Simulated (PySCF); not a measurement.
A side-by-side comparison of computed properties.

First species: C₂H₈O₂Si.
InChI=1S/C2H8O2Si/c1-3-5-4-2/h5H2,1-2H3

Second species: C6H8F4.
Numbering: `[F:1][CH2:2]/[CH:3]=[CH:4]\[CH2:5][CH2:6][C:7]([F:8])([F:9])[F:10]` (hydrogens: H11, H12 on C2; H13 on C3; H14 on C4; H15, H16 on C5; H17, H18 on C6)

Levels: B3LYP/def2-SVPD for dipole moment, HOMO energy, LUMO energy, HOMO–LUMO gap, static isotropic polarisability and electronic spatial extent ⟨r²⟩ about the centre of nuclear charge; TDDFT B3LYP/def2-SVPD for lowest singlet excitation; TDA B3LYP/def2-SVPD for lowest triplet excitation (Tamm–Dancoff); ΔSCF B3LYP/def2-SVPD for vertical ionisation energy; PBE0-D3(BJ)/def2-SVP for rotational constant A and rotational constant C. Geometries: PBE0-D3(BJ)/def2-SVP. All species are isolated and taken at one optimised geometry, non-relativistic unless stated. Electronic properties by PySCF.

Dipoles, sizes and rotational constants follow the conformer. The torsions of the flexible species, by atom-mapped SMILES:
- `[CH3:1][O:2][SiH2:3][O:4][CH3:5]`: C1–O2–Si3–O4 66°, O2–Si3–O4–C5 69°
- `[F:1][CH2:2]/[CH:3]=[CH:4]\[CH2:5][CH2:6][C:7]([F:8])([F:9])[F:10]`: F1–C2–C3–C4 -143°, C3–C4–C5–C6 -107°, C4–C5–C6–C7 66°, C5–C6–C7–F8 49°

Values for the first species:

```
Dipole moment                                                     : 0.82 D
HOMO energy                                                       : -8.00 eV
LUMO energy                                                       : 0.25 eV
HOMO–LUMO gap                                                     : 8.25 eV
Lowest singlet excitation                                         : 7.28 eV
Lowest triplet excitation (Tamm–Dancoff)                          : 7.09 eV
Static isotropic polarisability                                   : 59.9 au
Vertical ionisation energy                                        : 10.20 eV
Electronic spatial extent ⟨r²⟩ about the centre of nuclear charge : 646 bohr²
Rotational constant A                                             : 7.012 GHz
Rotational constant C                                             : 2.096 GHz
```

**Question.** Estimate the same properties for the second species, and the change in each.

**Answer.** 
```
                                                         property      first      second  second less first
                                                    dipole moment     0.82 D      3.06 D            +2.24 D
                                                      HOMO energy   -8.00 eV    -7.46 eV           +0.54 eV
                                                      LUMO energy    0.25 eV    -0.51 eV           -0.76 eV
                                                    HOMO–LUMO gap    8.25 eV     6.95 eV           -1.30 eV
                                        lowest singlet excitation    7.28 eV     6.72 eV           -0.56 eV
                         lowest triplet excitation (Tamm–Dancoff)    7.09 eV     4.30 eV           -2.79 eV
                                  static isotropic polarisability    59.9 au     76.9 au           +17.0 au
                                       vertical ionisation energy   10.20 eV     9.74 eV           -0.46 eV
electronic spatial extent ⟨r²⟩ about the centre of nuclear charge  646 bohr²  1707 bohr²        +1061 bohr²
                                            rotational constant A  7.012 GHz   2.283 GHz         -4.729 GHz
                                            rotational constant C  2.096 GHz   0.643 GHz         -1.453 GHz
```

On the first: The ΔSCF ionisation energy exceeds −ε(HOMO) by 2.20 eV with B3LYP. The 10 singlets span 7.28 to 8.29 eV, and their oscillator strengths add up to 0.16.

On the second: S1 lies 0.23 eV below the HOMO–LUMO gap; its leading configuration is HOMO→LUMO, weight 0.53, beside HOMO→LUMO+1, weight 0.44. In wavenumbers S1 is 54200 cm⁻¹ (1 eV = 8065.54 cm⁻¹).

Wall-clock times with 13 to 18 atoms in the input: TDDFT B3LYP/def2-SVPD (2 runs), 2.4 to 4.2 min each; PBE0-D3(BJ)/def2-SVP geometry optimisation (2 runs), 2.7 to 5.4 min each. They ran on one thread of Arm Neoverse N1 or Intel Xeon Platinum 8259CL. The times give a sense of scale, and aren't a controlled comparison. The hosts were shared with other jobs, which can slow a run.
